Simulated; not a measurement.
Species: the rutherfordium ion Rf+. Configuration: [Rn] 5f14 6d(up 0.75, down 0.25) 7s2 (fractional occupations, a model configuration).

Method: scalar-relativistic Kohn-Sham, PBEsol, spin-polarised, spherical densities, finite nucleus; Fermi nuclear charge, rms radius 5.95 fm (estimated from 0.836 A^(1/3) + 0.57 fm); computed with a radial shooting solver on a logarithmic mesh with Libxc functionals.

Energy parts (hartree):
part                       energy
total                 -38451.9645
kinetic                48084.6728
electron-nucleus      -99952.5270
Hartree                13999.6202
exchange-correlation    -583.7305

Orbitals (lengths in bohr, moments of r in powers of bohr):
orbital  occ.  eigenvalue (hartree)      <r>
1s up       1             -5791.874  0.01124
1s down     1             -5791.874  0.01124
2s up       1             -1138.430  0.04713
2s down     1             -1138.430  0.04713
2p up       3             -897.3208  0.04577
2p down     3             -897.3206  0.04577
3s up       1             -298.5488   0.1222
3s down     1             -298.5488   0.1222
3p up       3             -233.3911   0.1295
3p down     3             -233.3910   0.1295
3d up       5             -187.3324   0.1187
3d down     5             -187.3322   0.1187
4s up       1             -81.56467   0.2616
4s down     1             -81.56448   0.2616
4p up       3             -60.39878   0.2876
4p down     3             -60.39860   0.2876
4d up       5             -42.84777   0.2970
4d down     5             -42.84755   0.2970
4f up       7             -25.55951   0.2851
4f down     7             -25.55932   0.2851
5s up       1             -19.55309   0.5252
5s down     1             -19.55265   0.5252
5p up       3             -12.67042   0.5997
5p down     3             -12.67008   0.5997
5d up       5              -6.53570   0.6881
5d down     5              -6.53537   0.6881
5f up       7              -0.95395   0.9407
5f down     7              -0.95207   0.9392
6s up       1              -3.15062    1.141
6s down     1              -3.14736    1.140
6p up       3              -1.54012    1.454
6p down     3              -1.53298    1.451
6d up    0.75              -0.35271    2.436
6d down  0.25              -0.34160    2.446
7s up       1              -0.46518    3.012
7s down     1              -0.45460    3.028

The highest occupied level is 6d down at -9.295 eV. The spin density at the nucleus is -1.16 e/bohr^3 (1s 0.00, 2s -0.39, 3s 0.17, 4s 0.16, 5s 0.21, 6s -10.45, 7s 9.13).

Cost: the run behind this took 0.42 s (wall time) on one thread (processor not recorded).
